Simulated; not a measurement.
Spin states of CuCl, started from a rough parent molecule geometry. Each multiplicity (1, 3) was relaxed separately from this start (or a copy with other small noise):

```xyz
2

Cu    -0.6568    -0.5707    -0.5840
Cl     0.6568     0.5707     0.5840
```

Charge 0. Energies are electronic, without zero-point terms. Runs at multiplicity 5 are not shown (unconverged, doubtful or too high), so this orders the listed states alone. The multiplicity alone is fixed; the spatial state is the one that the search reached.

Q: Give the order of the spin states from B3LYP (VWN5)/def2-TZVP (unrestricted).

A: Singlet < triplet. The singlet lies lowest; the triplet follows 54.8 kcal/mol above it.

| state | ΔE (kcal/mol) | <S²> | point group | bonding | Hessian |
|---|---|---|---|---|---|
| singlet | 0.0 | 0.00 | C∞v | same bonds | minimum |
| triplet | 54.8 | 2.00 | C∞v | same bonds | minimum |

- singlet: Distances (Å): Cu1–Cl2 2.093.
- triplet: Distances (Å): Cu1–Cl2 2.179.
